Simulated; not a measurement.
Reaction (ligand exchange at the Si–N bond): `C=N/C=N/[SiH3]` + `CO[SiH](O)Cl` → `CO[SiH](Cl)O[SiH3]` + `C=NC=N`

Calculated with an electronic-structure code (gas phase, PBE0-D4/def2-TZVP geometries, no zero-point term in ΔE). CCSD(T)/CBS adds triple-zeta CCSD(T) − MP2 to the extrapolated MP2 energy (def2 sets, frozen cores). Functionals use def2-TZVPP. B3LYP here is the variant with VWN-RPA as its local correlation; programs differ in this. Each species was taken in one conformer, which may not be the lowest.

**Question.** Is it downhill or uphill in electronic energy at CCSD(T)/CBS, and by how much? (Estimate.)

**Answer.** The program gave: Downhill: ΔE = -66.4 kJ/mol.

**Question.** What do these levels give: B3LYP, MP2/def2-TZVPP, CCSD(T)/def2-TZVPP, HF/def2-QZVPP, SCS-MP2/def2-QZVPP, MP2/CBS(def2)? (Estimate.)

**Answer.** The calculation gave: B3LYP -62.9, MP2/def2-TZVPP -62.9, CCSD(T)/def2-TZVPP -67.5, HF/def2-QZVPP -78.0, SCS-MP2/def2-QZVPP -67.0, MP2/CBS(def2) -61.7 kJ/mol.

Largest T1 diagnostic among the species: 0.015.

From PBE to PBE0 (25 % exact exchange), in def2-TZVPP and without D4, ΔE moves by −5.3 kJ/mol. In def2-TZVPP, CCSD(T) changes the Hartree–Fock value by +9.4 kJ/mol (the triples alone add +2.0 kJ/mol) and MP2 changes it by +14.0 kJ/mol.

Wall times of runs on species here (8 to 13 atoms): PBE0-D4/def2-TZVPP single point (4 runs), 2.5 to 11 s each on 2 to 4 threads, plus one NVIDIA H100 GPU for one of the runs; PBE0-D4/def2-TZVP vibrational analysis, 77 s on 2 threads. They ran on AMD EPYC 7R13 or Arm Neoverse V1 (where recorded). Some hosts and some GPUs were shared with other jobs. The program was a development build.
